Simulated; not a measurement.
Values are calculated unless marked as measured or tabulated.
Sr3+, configuration [Ar] 3d10 4s1 4p6 (not the ground configuration). Level of theory: Dirac Kohn-Sham, BLYP, spin-unpolarised, spherical densities, point nucleus (a radial shooting solver on a logarithmic mesh with Libxc functionals).

Normalised radial functions P(r) = r R(r) (large component), r in bohr:

r,3d3/2,4p3/2,4d5/2
0.002611,0.0000,0.0015,0.0000
0.003427,0.0001,0.0026,0.0000
0.004498,0.0001,0.0043,0.0000
0.005904,0.0003,0.0072,0.0001
0.007749,0.0005,0.0120,0.0001
0.01017,0.0011,0.0196,0.0003
0.01346,0.0025,0.0321,0.0006
0.01767,0.0052,0.0507,0.0013
0.02319,0.0107,0.0782,0.0027
0.03044,0.0218,0.1166,0.0057
0.03995,0.0435,0.1660,0.0114
0.05244,0.0841,0.2222,0.0223
0.06883,0.1566,0.2726,0.0418
0.09034,0.2778,0.2934,0.0743
0.1186,0.4631,0.2517,0.1238
0.1557,0.7159,0.1195,0.1901
0.2043,1.0094,-0.0980,0.2634
0.2682,1.2756,-0.3346,0.3195
0.352,1.4180,-0.4653,0.3223
0.462,1.3583,-0.3684,0.2373
0.6064,1.0993,-0.0226,0.0530
0.796,0.7331,0.4461,-0.2055
1.053,0.3796,0.8265,-0.4848
1.382,0.1501,0.9168,-0.6829
1.815,0.0412,0.7218,-0.7343
2.382,0.0071,0.4077,-0.6256
3.126,0.0007,0.1589,-0.4157
4.104,0.0000,0.0386,-0.1982
5.386,0.0000,0.0051,-0.0614
7.07,0.0000,0.0003,-0.0111

3d3/2: eigenvalue -160.57 eV, 0 radial nodes, <r> = 0.495 bohr, 90 % of the charge inside 0.803 bohr. 4p3/2: eigenvalue -50.195 eV, 2 radial nodes at r = 0.182, 0.615 bohr, <r> = 1.50 bohr, 90 % of the charge inside 2.21 bohr. 4d5/2 (empty): eigenvalue -24.884 eV, 1 radial node at r = 0.644 bohr, <r> = 2.09 bohr, 90 % of the charge inside 3.20 bohr.

The run behind this took 0.12 s of wall time on one thread (processor not recorded).
